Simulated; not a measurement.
Cost and result up the ladder for (HBe-mu-NMe2)2 (C4H14Be2N2) (22 atoms). Charge 0, multiplicity 1. Geometry: PBE-D4/def2-SVP.

| atom | x (Å) | y (Å) | z (Å) |
| --- | --- | --- | --- |
| Be1 | -0.1678 | -1.1131 | -0.2575 |
| Be2 | 0.2398 | 1.1204 | 0.1439 |
| C3 | 2.4334 | -0.4605 | 0.0915 |
| C4 | 1.0343 | -0.5601 | 2.0667 |
| C5 | -2.3587 | 0.4296 | 0.0044 |
| C6 | -1.1536 | 0.5863 | -2.0911 |
| N7 | 1.0715 | -0.3067 | 0.6188 |
| N8 | -1.0495 | 0.3087 | -0.6519 |
| H9 | -0.3657 | -2.4272 | -0.5640 |
| H10 | 0.5231 | 2.4438 | 0.3115 |
| H11 | 3.1387 | 0.2562 | 0.5705 |
| H12 | 2.4528 | -0.2676 | -1.0019 |
| H13 | 2.8196 | -1.4921 | 0.2564 |
| H14 | 1.3673 | -1.5954 | 2.3082 |
| H15 | 0.0019 | -0.4426 | 2.4608 |
| H16 | 1.6861 | 0.1522 | 2.6223 |
| H17 | -3.0952 | -0.2908 | -0.4194 |
| H18 | -2.7764 | 1.4565 | -0.1055 |
| H19 | -2.2749 | 0.2189 | 1.0920 |
| H20 | -1.5235 | 1.6197 | -2.2807 |
| H21 | -1.8426 | -0.1291 | -2.5950 |
| H22 | -0.1605 | 0.4930 | -2.5799 |

The program on 4 threads of Arm Neoverse V1 on a shared host. Times are rough, and most runs start from the orbitals of an earlier one. CAM-B3LYP-D4/def2-TZVP serves as the yardstick here, not as an exact answer. Differences are given only for rows in sets of like size (and for xTB, whose basis is part of the method), since another set adds its own error. Binding counts from free atoms at the same level (Be singlet, C triplet, N quartet, H doublet; other spins of the atoms weren't run), without zero-point energy or a counterpoise term.

Correlated methods freeze 6 core orbitals. Another isomer (singlet) lies 1.91 eV lower at PBE0-D4/def2-TZVP; other spin states weren't run for this one.

Correlated methods converge slowly with the basis.

| level | functions | wall time |
| --- | --- | --- |
| PBE-D4/def2-SVP | 172 | 3.1 s |
| PBE0-D4/def2-SVP | 172 | 4.7 s |
| BLYP-D4/def2-TZVP | 308 | 5.5 s |
| PBE-D4/def2-TZVP (with forces) | 308 | 6.5 s |
| PBE0-D4/def2-TZVP | 308 | 7.5 s |
| CAM-B3LYP-D4/def2-TZVP | 308 | 9 s |
| r2SCAN-D4/def2-TZVP | 308 | 10 s |
| MP2/def2-TZVP | 308 | 11 s |
| B97M-V/def2-TZVP | 308 | 25 s |

(1) Estimate what each level gives for the binding energy per atom (eV).

Answers

(1) 
```csv
level,binding energy per atom (eV),difference from CAM-B3LYP-D4/def2-TZVP (eV)
PBE-D4/def2-SVP,3.87,–
PBE0-D4/def2-SVP,3.82,–
BLYP-D4/def2-TZVP,3.78,-0.03
PBE-D4/def2-TZVP (with forces),3.83,0.03
PBE0-D4/def2-TZVP,3.78,-0.02
CAM-B3LYP-D4/def2-TZVP,3.80,0.00
r2SCAN-D4/def2-TZVP,3.77,-0.03
MP2/def2-TZVP,3.64,-0.16
B97M-V/def2-TZVP,3.76,-0.04
```
